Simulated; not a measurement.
## One elementary step

Start structure (CH10N2Si, closed shell), relaxed at PBE0-D4/def2-TZVP:

```
atom    x (Å)    y (Å)    z (Å)
 Si1  -1.6482   1.0404  -0.5519
  N2  -0.6081  -0.3001  -0.2620
  C3   0.4006  -0.7137  -1.2216
  H4  -2.5505   0.9006  -1.7355
  H5  -0.8020   2.2405  -0.7884
  H6  -2.4913   1.2181   0.6584
  H7   0.9374  -0.1160   1.4115
  N8   1.7125  -0.4875   1.9550
  H9  -0.9986  -1.0775   0.2494
 H10  -0.0025  -1.3026  -2.0551
 H11   1.1775  -1.3005  -0.7252
 H12   0.8810   0.1718  -1.6467
 H13   1.4769  -0.3773   2.9335
 H14   2.5153   0.1038   1.7784
```

The step: CH₇NSi ([CH3][NH][SiH3]) + NH₃ → SiNH₅ ([NH2][SiH3]) + CH₅N ([CH3][NH2]); bonds formed: Si1–N8, N2–H7; bonds broken: Si1–N2, H7–N8. Computed with an electronic-structure code (basis: def2-TZVPP and def2-QZVPP); correlated methods freeze the cores. Extrapolation: Hartree–Fock as exp(−7.88 √X), correlation as X^−2.97. Energies below are by CCSD(T) at an estimated basis limit (MP2 extrapolated from triple and quadruple zeta, plus CCSD(T) − MP2 in triple zeta).

Task: What are the electronic barrier and the energy of the step, from the start structure to the end structure? (An estimate is asked for; the value comes from the calculation.)

Result: By the calculation: Barrier 33.16 kcal/mol; step energy -1.23 kcal/mol (downhill); reverse barrier, their difference, 34.39 kcal/mol. Barrier and step energy count from the start structure, the reverse barrier from the end structure.

The saddle point: One imaginary mode of 1217i cm⁻¹.
```tsv
pair	start (Å)	saddle (Å)	end (Å)
Si1–N8	4.46	2.02	1.71
N2–H7	2.29	1.22	1.01
Si1–N2	1.72	1.90	4.06
H7–N8	1.02	1.36	3.63
```

Zero-point energy (harmonic, PBE0-D4): ZPE is 72.54 kcal/mol at the start and 71.29 kcal/mol at the saddle, so the barrier goes from 33.16 to 31.91 kcal/mol.

The T1 diagnostic stays at or below 0.010.

Labels in which every atom is bracketed show which atoms are joined, not bond orders.

For scale, one of the runs: CCSD(T)/def2-TZVPP, 275 basis functions, launched by `dft run in.yaml --threads 8 --pin off --events-out ev --progress --plain --max-ram 19148MiB`. Hardware: 8 CPU threads of an Intel Xeon Platinum 8488C, shared host. Wall time 56 s; peak host memory 7.5 GiB.
